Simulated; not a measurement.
Values are calculated unless marked as measured or tabulated.
Np XIII, 81 electrons, occupied as [Hg] 6p1.

Level of theory: scalar-relativistic Kohn-Sham, PBE, spin-unpolarised, spherical densities, point nucleus (a radial shooting solver on a logarithmic mesh with Libxc functionals).

Energy parts (hartree):
| part | energy |
|---|---|
| total | -28731.7927 |
| kinetic | 34006.6532 |
| electron-nucleus | -72352.5435 |
| Hartree | 10088.2157 |
| exchange-correlation | -474.1180 |

Orbitals (lengths in bohr, moments of r in powers of bohr; r(max) is where P^2 peaks):
| orbital | occ. | eigenvalue (hartree) | r(max) | <1/r> |
|---|---|---|---|---|
| 1s | 2 | -4388.715 | 0.007952 | 125.5 |
| 2s | 2 | -829.7534 | 0.04745 | 29.57 |
| 2p | 6 | -687.3765 | 0.04071 | 24.49 |
| 3s | 2 | -215.5822 | 0.1344 | 10.88 |
| 3p | 6 | -176.1895 | 0.1376 | 9.458 |
| 3d | 10 | -142.7316 | 0.1125 | 8.764 |
| 4s | 2 | -60.54177 | 0.2991 | 4.753 |
| 4p | 6 | -47.67796 | 0.3203 | 4.166 |
| 4d | 10 | -34.97851 | 0.3232 | 3.765 |
| 4f | 14 | -21.60156 | 0.2800 | 3.425 |
| 5s | 2 | -18.84732 | 0.6185 | 2.165 |
| 5p | 6 | -14.79227 | 0.6863 | 1.877 |
| 5d | 10 | -10.53441 | 0.7678 | 1.594 |
| 6s | 2 | -7.82958 | 1.233 | 1.058 |
| 6p | 1 | -6.51090 | 1.397 | 0.9219 |

The highest occupied level is 6p at -177.17 eV. The density falls to 0.001 e/bohr^3 at r = 2.53 bohr. For comparison, the ionisation energy in NIST's Atomic Spectra Database is 196 eV (theoretical). In exact Kohn-Sham theory the highest level is minus the ionisation energy; the functional's error, spin-orbit coupling or QED terms that a run lacks, the filling of open shells and the uncertainty of a tabulated value can all part the two. Summed over all electrons, <r^2> = 22.95 bohr^2, which gives a Langevin (diamagnetic) susceptibility term of -18.2 x 10^-6 cm^3/mol.

Beside tabulated values, note that spin-unpolarised runs miss the spin-polarisation part of the exchange energy of open shells, and scalar-relativistic runs lack spin-orbit coupling.

Time and hardware: the run behind this needed 0.17 s on one thread (processor not recorded).
